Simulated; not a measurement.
Reaction (ligand exchange at the Si–C bond): `O/C=C(\Cl)[SiH2]O` + `C[SeH]` → `C[Se][SiH2]O` + `O/C=C\Cl`

Program: an electronic-structure code. Geometries: PBE0-D4/def2-TZVP. ΔE: electronic, gas phase. CBS: MP2 limit from def2 TZ/QZ plus the TZ coupled-cluster correction, frozen cores. Double bonds are as drawn, so ΔE can hold a change between cis and trans. DFT in def2-TZVPP. B3LYP here is the variant with VWN-RPA as its local correlation; programs differ in this. For Se outer-core shells are correlated without core-valence functions, which leaves a few kJ/mol of doubt a bond. Scalar relativity is left out up to krypton. Each species was taken in one conformer, which may not be the lowest.

`O/C=C(\Cl)[SiH2]O`:

```xyz
11

O    -0.811   -2.138   -1.519
C    -0.573   -0.880   -1.152
C     0.118   -0.472   -0.081
Cl    0.772   -1.713    0.967
Si    0.431    1.293    0.367
O    -0.319    1.753    1.756
H    -0.398   -2.726   -0.868
H    -1.007   -0.154   -1.831
H     1.898    1.491    0.493
H    -0.148    2.119   -0.719
H     0.035    1.428    2.585
```

`C[SeH]`:

Cartesian coordinates in Å:
```
C -0.480 0.250 0.075
Se 0.736 -1.273 0.058
H -0.139 1.003 0.781
H -1.443 -0.140 0.402
H -0.581 0.670 -0.923
H 1.906 -0.510 -0.394
```

`C[Se][SiH2]O`:

```xyz
10

C     0.470    1.697    0.338
Se   -0.429    0.994   -1.254
Si   -0.687   -1.110   -0.495
O     0.782   -1.804   -0.219
H     1.392    1.146    0.513
H    -0.189    1.634    1.201
H     0.700    2.740    0.129
H    -1.445   -1.817   -1.557
H    -1.451   -1.125    0.784
H     0.856   -2.356    0.561
```

`O/C=C\Cl`:

Z-matrix (Å, degrees):
```
C
C 1 1.329
O 1 1.339 2 126.4
H 1 1.083 2 120.5 3 180.0
Cl 2 1.727 1 120.6 3 -0.0
H 2 1.078 1 123.5 3 -180.0
H 3 0.968 1 108.3 2 -0.0
```

```tsv
level	ΔE (kJ/mol)
B3LYP-D4	-41.6
SCS-MP2/def2-QZVPP	-42.7
```

**Question.** What does CCSD(T)/CBS give? (An estimate is asked.)

**Answer.** The program gave: -44.2 kJ/mol. The listed levels differ from it by 2.6, 1.5 kJ/mol.

Largest T1 diagnostic among the species: 0.013.

CCSD(T)/CBS has its own doubt, a few kJ/mol and more with outer-core shells, so smaller differences from it don't rank the levels.

Wall times of runs on species here (6 to 11 atoms): PBE0-D4/def2-TZVPP single point (4 runs), 1.5 to 4.1 s each on 2 to 4 threads; B3LYP-D4/def2-TZVPP single point (4 runs), 2 to 6.5 s each on 2 to 4 threads; MP2/def2-QZVPP single point (4 runs), 9.5 to 28 s each on 2 to 4 threads; PBE0-D4/def2-TZVP relaxation (4 runs), 9.5 to 55 s each on 2 to 4 threads; PBE0-D4/def2-TZVP vibrational analysis (2 runs), 43 to 75 s each on 2 threads; CCSD(T)/def2-TZVPP single point (4 runs), 17 s to 5.1 min each on 2 to 4 threads. They ran on Arm Neoverse V1 or Arm Neoverse V2 (where recorded). Some hosts were shared, and the program was a development build.
